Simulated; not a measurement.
Reactions of `CN[SiH](N)O`.

Computed with an electronic-structure code on PBE0-D4/def2-TZVP structures; ΔE is electronic, products minus reactants. CCSD(T)/CBS is the MP2 limit (def2-TZVPP, def2-QZVPP) plus CCSD(T) − MP2 in def2-TZVPP, frozen cores. This one scheme is used for every species. Functionals use def2-TZVPP. B3LYP here is the variant with VWN-RPA as its local correlation; programs differ in this. def2 core potentials past Kr. For Br, Sn, Te outer-core shells are correlated without core-valence functions, which leaves a few kJ/mol of doubt a bond. Scalar relativity is left out up to krypton. Each species was taken in one conformer, which may not be the lowest.

```csv
reaction,ωB97X-V (kJ/mol),CCSD/CBS(def2) (kJ/mol),ωB97M-V (kJ/mol),B3LYP-D4 (kJ/mol)
`CN[SiH](N)O` + `[SiH]Br` → `CN[SiH](O)Br` + `N[SiH]`,-30,-25,-27,-25
`CN[SiH](N)O` + `N[SiH](O)F` → `CN[SiH2]O` + `N[Si](N)(O)F`,-4,-3,-4,-3
`CN[SiH](N)O` + `N[SiH](F)[Si](N)(O)O` → `N[SiH](O)[Si](N)(O)O` + `CN[SiH](N)F`,-5,-6,-5,-4
`CN[SiH](N)O` + `C[O][Sn]([OH])([F])[F]` → `C[O][Sn]([F])([F])[O]C` + `N[SiH](N)O`,19,19,20,18
`CN[SiH](N)O` + NH₃ → `N[SiH](N)O` + CH₃NH₂,1,0,1,3
`CN[SiH](N)O` + `OC(O)C[SiH3]` → `CN[SiH](N)[SiH3]` + `OCC(O)O`,186,199,198,188
`CN[SiH](N)O` + `O[CH2][Zn][F]` → `CN[SiH](O)O` + `N[CH2][Zn][F]`,-67,-71,-67,-64
`CN[SiH](N)O` + `[OH][SnH2][F]` → `N[SiH](O)F` + `C[NH][SnH2][OH]`,-21,-29,-23,-21
`CN[SiH](N)O` + `C=N` → `C=N[SiH](N)O` + CH₃NH₂,19,20,20,18
`CN[SiH](N)O` + `ClC[TeH]` → `N[SiH](O)Cl` + `CNC[TeH]`,-55,-53,-54,-52
```

(1) Give the CCSD(T)/CBS values in the same order. (An estimate is asked.)

Largest T1 diagnostic: 0.016, for `O[CH2][Zn][F]`.

Results:

(1) Computed: -27, -2, -6, 19, 1, 197, -70, -30, 20, -53 kJ/mol.

Wall-clock times of runs on species here (3 to 15 atoms): PBE0-D4/def2-TZVPP single point (28 runs), 0.46 to 11 s each on 2 to 4 threads, plus one NVIDIA H100 GPU for 4 of the runs; PBE0-D4/def2-TZVP vibrational analysis (18 runs), 7.5 s to 3.5 min each on 2 to 4 threads, plus one NVIDIA H100 GPU for 2 of the runs. They ran on various AMD EPYC, Arm Neoverse and Intel Xeon processors (where recorded). Some hosts and some GPUs were shared with other jobs. The program was a development build.
